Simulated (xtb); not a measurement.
AlN, charge +2, triplet, geometry from GFN2-xTB of the parent state (such geometries of metal compounds can be far from the true shape) (a state made from the parent by changing its charge; the spin is typed, not shown lowest); GFN1-xTB run with xtb.

Here is a job for xtb.
```
$ xtb mol.xyz --gfn 1 --chrg 2 --uhf 2 --json

# file mol.xyz
2

Al    -0.00000000    -0.00000000    -0.59733836
N      0.00000000     0.00000000     1.10934267
```

What the program printed (banner, timings and long lists left out):

```
   ID    Z sym.   atoms
    1   13 Al     1
    2    7 N      2

           -------------------------------------------------
          |                Calculation Setup                |
           -------------------------------------------------

           -------------------------------------------------
          |                 G F N 1 - x T B                 |
           -------------------------------------------------

          ...................................................
          :                      SETUP                      :
          :.................................................:
          :  # basis functions                  14          :
          :  # atomic orbitals                  13          :
          :  # shells                            5          :
          :  # electrons                         6          :
          :  # halogen bonds                     0          :
          :  max. iterations                   250          :
          :  Hamiltonian                  GFN1-xTB          :
          :  restarted?                      false          :
          :  GBSA solvation                  false          :
          :  PC potential                    false          :
          :  electronic temp.          300.0000000     K    :
          :  accuracy                    1.0000000          :
          :  -> integral cutoff          0.2500000E+02      :
          :  -> integral neglect         0.1000000E-07      :
          :  -> SCF convergence          0.1000000E-05 Eh   :
          :  -> wf. convergence          0.2000000E-04 e    :
          :  Broyden damping             0.4000000          :
          :  net charge                          2          :
          :  unpaired electrons                  2          :
          ...................................................

 iter      E             dE          RMSdq      gap      omega  full diag
   1     -2.4897718 -0.248977E+01  0.107E+01    0.81       0.0  T
   2     -2.2820926  0.207679E+00  0.129E+01    4.72       1.0  T
   3     -2.8923216 -0.610229E+00  0.186E+00    1.57       1.0  T
   4     -2.8970123 -0.469071E-02  0.151E+00    1.51       1.0  T
   5     -2.8703364  0.266759E-01  0.292E+00    1.73       1.0  T
   6     -2.9010118 -0.306754E-01  0.624E-02    1.40       1.1  T
   7     -2.9010121 -0.294399E-06  0.748E-02    1.41       1.0  T
   8     -2.9010249 -0.127727E-04  0.379E-02    1.41       1.9  T
[...]
         :: total energy              -2.883299670406 Eh    ::
[...]
           -------------------------------------------------

    * Orbital Energies and Occupations

         #    Occupation            Energy/Eh            Energy/eV
      -------------------------------------------------------------
         1        2.0000           -1.3743582             -37.3982
         2        2.0000           -1.1533599             -31.3845
         3        1.0000           -1.1036243             -30.0311
         4        1.0000           -1.1036243             -30.0311 (HOMO)
         5                         -1.0520132             -28.6267 (LUMO)
         6                         -0.7777665             -21.1641
         7                         -0.7777665             -21.1641
         8                         -0.7278535             -19.8059
         9                         -0.7278535             -19.8059
        10                         -0.7095646             -19.3082
        11                         -0.6657481             -18.1159
        12                         -0.6657481             -18.1159
        13                          0.0244199               0.6645
      -------------------------------------------------------------
                  HL-Gap            0.0516111 Eh            1.4044 eV
             Fermi-level           -1.1031553 Eh          -30.0184 eV

  Mulliken/CM5 charges         n(s)   n(p)   n(d)
     1Al    1.35210  1.41527   1.201  0.321  0.126
     2N     0.64790  0.58473   1.749  2.603  0.000

Wiberg/Mayer (AO) data.
largest (>0.10) Wiberg bond orders for each atom

 ---------------------------------------------------------------------------
     #   Z sym  total        # sym  WBO       # sym  WBO       # sym  WBO
 ---------------------------------------------------------------------------
     1  13 Al   1.720 --     2 N    1.720
     2   7 N    1.720 --     1 Al   1.720
 ---------------------------------------------------------------------------

Topologies differ in total number of bonds
Writing topology from bond orders to xtbtopo.mol

 dipole moment from electron density (au)
     X       Y       Z
   0.0000   0.0000  -1.0962  total (Debye):    2.786

           -------------------------------------------------
          | TOTAL ENERGY               -2.883299670406 Eh   |
          | GRADIENT NORM               0.065515395206 Eh/α |
          | HOMO-LUMO GAP               1.404409464485 eV   |
           -------------------------------------------------

normal termination of xtb
```
